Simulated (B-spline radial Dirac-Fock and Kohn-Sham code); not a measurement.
**What relativity does to the binding energies of Cm**

System: atomic curium, [Rn] 5f7 6d1 7s2.

Both columns are ΔSCF binding energies of the configuration average from a radial finite-basis atomic code: non-relativistic Hartree-Fock with a point nucleus, and Dirac-Fock with a finite nucleus and the Coulomb interaction alone, averaged over the two j levels with weights 2j+1.

| shell | Hartree-Fock (eV) | Dirac-Fock (eV) | shift (eV) | shift (%) |
| --- | --- | --- | --- | --- |
| 1s | 110375.6 | 129094.1 | +18718.42 | +16.96 |
| 2s | 19454.8 | 24662.0 | +5207.22 | +26.77 |
| 2p | 18823.4 | 20624.7 | +1801.28 | +9.57 |
| 3s | 5031.4 | 6380.3 | +1348.86 | +26.81 |
| 3p | 4720.6 | 5239.6 | +518.97 | +10.99 |
| 3d | 4145.9 | 4114.5 | -31.45 | -0.76 |
| 4s | 1334.1 | 1706.8 | +372.67 | +27.93 |
| 4p | 1187.3 | 1324.5 | +137.20 | +11.56 |
| 4d | 914.9 | 902.0 | -12.87 | -1.41 |
| 4f | 534.5 | 488.6 | -45.90 | -8.59 |
| 5s | 307.4 | 399.8 | +92.38 | +30.06 |
| 5p | 246.8 | 275.6 | +28.76 | +11.65 |
| 5d | 139.2 | 131.5 | -7.68 | -5.52 |
| 5f | 19.11 | 9.53 | -9.57 | -50.10 |
| 6s | 47.83 | 64.15 | +16.32 | +34.11 |
| 6p | 28.67 | 31.42 | +2.75 | +9.59 |
| 6d | 6.50 | 4.32 | -2.18 | -33.54 |
| 7s | 4.53 | 5.61 | +1.08 | +23.79 |

Relativity binds 1s, 2s, 2p, 3s, 3p, 4s, 4p, 5s, 5p, 6s, 6p, 7s more strongly, among those listed most of all 6s in relative terms, and 3d, 4d, 4f, 5d, 5f, 6d more weakly, because the contracted s and p shells screen the nucleus better.

Values without a named source are computed, but for edge energies of neutral atoms, which are taken from tables.
